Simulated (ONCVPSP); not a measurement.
**Pseudopotential generation for dysprosium (Dy): ONCV, PBE, scalar-relativistic.**

* Element: dysprosium
* Generator: ONCVPSP 4.0.1
* Type: optimised norm-conserving Vanderbilt (ONCV)
* Functional: PBE
* Relativity: scalar-relativistic
* Frozen core: [Xe]
* Valence charge: 12
* Reference configuration: 4f10 5d0.5 6s1.5
* Partial waves: 6s: rc 2.70 bohr, ncon 4, nbas 8, qcut 3.1 1/bohr, 3 projectors, debl 3.1 Ha; p scattering state at 0.02 Ha: rc 3.10 bohr, ncon 4, nbas 7, qcut 2.9 1/bohr, 1 projector; 5d: rc 2.95 bohr, ncon 4, nbas 9, qcut 5 1/bohr, 2 projectors, debl 0.4 Ha; 4f: rc 0.95 bohr, ncon 4, nbas 9, qcut 21.5 1/bohr, 2 projectors, debl 0.5 Ha
* Local potential: polynomial inside 0.95 bohr (lpopt 3, dvloc0 6 Ha)
* Core correction: Teter function, fcfact 3, rcfact 1.05

All-electron outer shells of the reference configuration (PBE, scalar-relativistic, ld1.x):

```tsv
shell	level (eV)	outermost node (bohr)	outermost maximum (bohr)
5p	-24.92	0.67	1.33
6s	-3.62	1.58	3.48
4f	-2.69	–	0.54
5d	-0.98	0.76	2.17
```

Problem. Is a potential produced?

Solution. No. ONCVPSP 4.0.1 stopped with "sratom123: lschfb convergence ERROR n,l,iter= 4 3 4": the all-electron bound-state solver failed for one shell.

Cost: the ONCVPSP run behind this lasted 0.05 s of wall time on one thread (processor not recorded).
